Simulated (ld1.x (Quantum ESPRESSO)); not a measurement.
**Scattering properties, PAW potential for Ti (Z = 22)**

| Property | Result |
| --- | --- |
| Element | titanium (Ti) |
| Generator | ld1.x (Quantum ESPRESSO) 7.5 |
| Type | PAW |
| Functional | PBE |
| Relativity | scalar-relativistic |
| Frozen core | [Ar] |
| Valence charge | 4 |
| Reference configuration | 3d2 4s2 4p0 |
| Partial waves | 4s (bound): rcut 2.85, rcutus 3.55 bohr; 4s channel at 0.45 Ry: rcut 2.85, rcutus 3.55 bohr; 4p (bound, empty): rcut 2.60, rcutus 3.50 bohr; 4p channel at 0.6 Ry: rcut 2.60, rcutus 3.50 bohr; 3d (bound): rcut 1.25, rcutus 1.35 bohr; 3d channel at 4.65 Ry: rcut 1.25, rcutus 1.35 bohr |
| Local potential | all-electron potential smoothed inside 2.95 bohr (lloc = -1) |
| Core correction | Bessel-smoothed model core inside 1.40 bohr |
| Augmentation charge | PSQ, inside the norm-conserving radii |

The phase is arctan(r·u′/u) with u = r·R(r), unwrapped; energies in Ry, scanned from -2 to 5 Ry. A pole is an energy at which the radial function vanishes at the test radius. The pseudo phase is shifted by a multiple of π to meet the all-electron one at the reference energy, and phase errors are pseudo minus all-electron; the curves can meet again beyond the range given. Levels narrower than the energy grid can be missing from the lists of poles.

| channel | radius (bohr) | reference energy (Ry) | poles, all-electron | poles, pseudo | unbroken range about the reference energy with phases within 0.05 rad | phase error 1 Ry above the reference energy (rad) |
| --- | --- | --- | --- | --- | --- | --- |
| s | 3.87 | -0.33 | 0.23, 3.68 | 0.23, 2.56, 4.53 | below 1.5 | -0.000 |
| p | 3.87 | -0.11 | 0.77, 4.29 | 0.77, 3.54 | below 2.0 | -0.000 |
| d | 3.87 | -0.31 | -0.26, 1.78 | -0.26, 1.80 | below 3.2 | +0.043 |

Phases in the p channel:

| E (Ry) | all-electron | pseudo |
| --- | --- | --- |
| -2.00 | 1.372 | 1.371 |
| -1.52 | 1.335 | 1.335 |
| -1.04 | 1.267 | 1.267 |
| -0.56 | 1.086 | 1.086 |
| -0.08 | -0.187 | -0.187 |
| 0.40 | -1.403 | -1.403 |
| 0.88 | -1.601 | -1.601 |
| 1.36 | -1.724 | -1.725 |
| 1.84 | -1.931 | -1.953 |
| 2.32 | -3.173 | -3.614 |
| 2.80 | -4.396 | -4.505 |
| 3.28 | -4.584 | -4.661 |
| 3.76 | -4.660 | -4.756 |
| 4.24 | -4.708 | -4.910 |
| 4.72 | -4.748 | -6.728 |

Cost: the run behind this took 1.4 s on one thread (processor not recorded).
